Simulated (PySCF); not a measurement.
Cl2GeH4OSi, SMILES Cl[SiH](Cl)[O][GeH3]. Heavy atoms are numbered as in [SiH:1]([Cl:2])([Cl:3])[O:4][GeH3:5]. Hydrogens are named by the atom that carries them.

Geometry: B3LYP-D3(BJ)/def2-SVP. The structure was generated by enumeration, and PubChem lists no compound with its InChIKey, so it may never have been made. One conformer was computed; it need not be the lowest.

All values below come from ωB97X/def2-TZVP (PySCF).

Atomic charges (e), one atom of each kind:

| atom | Mulliken | IAO | meta-Löwdin |
|---|---|---|---|
| Si1 (SiH) | 0.60 | 1.19 | 1.07 |
| Cl2 | -0.23 | -0.33 | -0.31 |
| O4 | -0.48 | -0.86 | -0.82 |
| Ge5 (GeH3) | 0.27 | 0.77 | 0.66 |
| H on Si1 | -0.01 | -0.14 | -0.10 |
| H on Ge5 | 0.02 | -0.10 | -0.06 |
